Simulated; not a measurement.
Results of a calculation; reference values are marked as such.
Species: Yb LVIII. Configuration: [Ne] 3s2 3p1. Code: a radial shooting solver on a logarithmic mesh with Libxc functionals. Model: scalar-relativistic Kohn-Sham, PBE, spin-polarised, spherical densities, finite nucleus; open shells are filled with parallel spins first (spin-orbit coupling, left out, can overturn this in heavy ions); Fermi nuclear charge, rms radius 5.3108 fm.

Normalised radial functions P(r) = r R(r), r in bohr:

r,2p up,2p down,3p down
0.002114,0.0537,0.0537,0.0304
0.002911,0.0920,0.0920,0.0520
0.004009,0.1569,0.1569,0.0886
0.005566,0.2688,0.2688,0.1516
0.007665,0.4482,0.4481,0.2521
0.01064,0.7399,0.7399,0.4140
0.01465,1.1674,1.1673,0.6470
0.02018,1.7567,1.7565,0.9561
0.02801,2.4917,2.4915,1.3064
0.03858,3.1897,3.1895,1.5463
0.05312,3.5920,3.5921,1.4404
0.07375,3.3796,3.3800,0.6919
0.1016,2.4948,2.4952,-0.6711
0.141,1.2966,1.2962,-2.0941
0.1942,0.4325,0.4317,-2.5145
0.2674,0.0770,0.0768,-1.6986
0.3712,0.0053,0.0053,-0.5871
0.5111,0.0001,0.0001,-0.0910

2p up: eigenvalue -13490.5 eV, 0 radial nodes, <r> = 0.0729 bohr, 90 % of the charge inside 0.118 bohr. 2p down: eigenvalue -13486.5 eV, 0 radial nodes, <r> = 0.0729 bohr, 90 % of the charge inside 0.118 bohr. 3p down (empty): eigenvalue -5601.2 eV, 1 radial node at r = 0.0879 bohr, <r> = 0.193 bohr, 90 % of the charge inside 0.286 bohr.

Cost: the calculation behind this took 0.14 s (wall time) on one thread (processor not recorded).
